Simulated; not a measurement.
Program: an electronic-structure code. Geometries: PBE0-D4/def2-TZVP. ΔE: electronic, gas phase. CCSD(T)/CBS is the MP2 limit (def2-TZVPP, def2-QZVPP) plus CCSD(T) − MP2 in def2-TZVPP, frozen cores. DFT in def2-TZVPP. B3LYP here is the variant with VWN-RPA as its local correlation; programs differ in this. For Ge outer-core shells are correlated without core-valence functions, which leaves a few kJ/mol of doubt a bond. Scalar relativity is left out up to krypton. One conformer a species, not always the lowest.

`NB(F)[SiH3]` + `C[CH2][GeH2][SiH3]` → `CB(F)[SiH3]` + `N[CH2][GeH2][SiH3]`  (redistribution)

Task: Is it downhill or uphill in electronic energy at CCSD(T)/CBS, and by how much? (An estimate is asked.)

Result: the program gave: Uphill: ΔE = +167.8 kJ/mol.

Task: What do these levels give: PBE-D4, PBE0-D4, ωB97X-V, ωB97M-V, PBE0, B3LYP, MP2/def2-TZVPP, SCS-MP2/def2-TZVPP, CCSD(T)/def2-TZVPP, SCS-MP2/def2-QZVPP, HF/CBS(def2), CCSD/CBS(def2)? (Estimate.)

Result: The calculation gave: PBE-D4 161.9, PBE0-D4 164.9, ωB97X-V 162.6, ωB97M-V 165.1, PBE0 164.6, B3LYP 165.2, MP2/def2-TZVPP 172.1, SCS-MP2/def2-TZVPP 169.6, CCSD(T)/def2-TZVPP 167.3, SCS-MP2/def2-QZVPP 170.0, HF/CBS(def2) 166.9, CCSD/CBS(def2) 167.5 kJ/mol.

Largest T1 diagnostic among the species: 0.013.

From PBE to PBE0 (25 % exact exchange), in def2-TZVPP and without D4, ΔE moves by +3.0 kJ/mol.

Wall times of runs on species here (9 to 14 atoms): PBE-D4/def2-TZVPP single point (4 runs), 2.1 to 3.3 s each on 2 to 4 threads, plus one NVIDIA H100 GPU for one of the runs; PBE0-D4/def2-TZVP vibrational analysis (2 runs), 89 s to 2.4 min each on 2 threads. They ran on AMD EPYC 7R13 or Arm Neoverse V2 (where recorded). Some hosts and some GPUs were shared with other jobs. The program was a development build.
